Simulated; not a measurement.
Reactions of CH$_{6}$NSSb (`[CH3][Sb]([NH2])[SH]`).

Gas-phase electronic energies from the program, PBE0-D4/def2-TZVP geometries. CCSD(T)/CBS adds triple-zeta CCSD(T) − MP2 to the extrapolated MP2 energy (def2 sets, frozen cores). This one scheme is used for every species, atoms too. No spin–orbit coupling; open shells (•) take unrestricted orbitals. Spin–orbit coupling would lower the free atoms: a little for C, S. def2 core potentials past Kr. Bonds to Sb are less sure, by a few kJ/mol each and by 10 to 20 or more in all where they break to atoms, as the def2 sets lack core-valence functions. Each species was taken in one conformer, which may not be the lowest.

Question: Order these by ΔE at CCSD(T)/CBS, lowest first. (Estimate.)
A. `[CH3][Sb]([NH2])[SH]` → `[CH2]` (triplet) + `[NH2][SbH][SH]`
B. `[CH3][Sb]([NH2])[SH]` → C• + 6 H• + N• + S• + Sb•
C. `[CH3][Sb]([NH2])[SH]` + H₂ → `[NH2][SbH][SH]` + CH₄
D. `[CH3][Sb]([NH2])[SH]` + SiH₄ → `[CH3][Sb]([NH2])[SiH3]` + H₂S
E. `[CH3][Sb]([NH2])[SH]` + CH₄ → `[CH3][Sb]([CH3])[SH]` + NH₃
F. `[CH3][Sb]([NH2])[SH]` + H₂ → `[CH3][SbH][NH2]` + H₂S

Answer: C (-30.5 kJ/mol), E (+12.7 kJ/mol), D (+38.4 kJ/mol), F (+49.1 kJ/mol), A (+472.6 kJ/mol), B (+3196.9 kJ/mol).

Largest T1 diagnostic: 0.013, for `[NH2][SbH][SH]`.

Wall times of runs on species here (2 to 12 atoms): PBE0-D4/def2-TZVP relaxation (11 runs), 0.15 to 44 s each on 2 to 4 threads; PBE0-D4/def2-TZVP vibrational analysis (8 runs), 0.15 s to 2.1 min each on 2 threads. They ran on various AMD EPYC and Arm Neoverse processors (where recorded). Some hosts were shared with other jobs. The program was a development build.
